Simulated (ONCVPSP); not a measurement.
Pseudopotential generation for Zn: ONCV, PBE, fully relativistic.

ONCVPSP 4.0.1 input, shortened (lines: element, Z, core and valence counts, functional; n l f; lmax; l rc ep ncon nbas qcut; lloc lpopt rc5 dvloc0; l nproj debl; icmod fcfact rcfact), PBE, fully relativistic:

```
  Zn 30.00    4    4        4      upf
    1    0    2.00
    2    0    2.00
    2    1    6.00
    3    0    2.00
    3    1    6.00
    3    2   10.00
    4    0    1.50
    4    1    0.50
    2
    0    1.45    0.00    4    7    4.20
    1    1.40    0.00    4    6    8.40
    2    1.45    0.00    3    8    8.50
    4    5    1.05    0.00
    0    1    2.40
    1    2    2.90
    2    2    4.00
    0    0.00    0.00
```

Open shells are filled in proportion to 2j + 1.

All-electron outer shells of the reference configuration (PBE, scalar-relativistic, ld1.x):

```tsv
shell	level (eV)	outermost node (bohr)	outermost maximum (bohr)
2p	-1005.17	–	0.15
3s	-130.43	0.28	0.59
3p	-84.60	0.25	0.59
3d	-11.31	–	0.57
4s	-6.75	0.85	2.06
4p	-1.66	0.92	2.96
```

Question: Does the generator finish with these settings?

Answer: No. ONCVPSP 4.0.1 stopped with "test_data: must have ncon+3 <= nbas <= ncon+5, l= 1": the input breaks a rule of the program on the basis size: nbas must lie between ncon + 3 and ncon + 5.

Run time: the ONCVPSP run behind this lasted 0.01 s of wall time on one thread (processor not recorded).
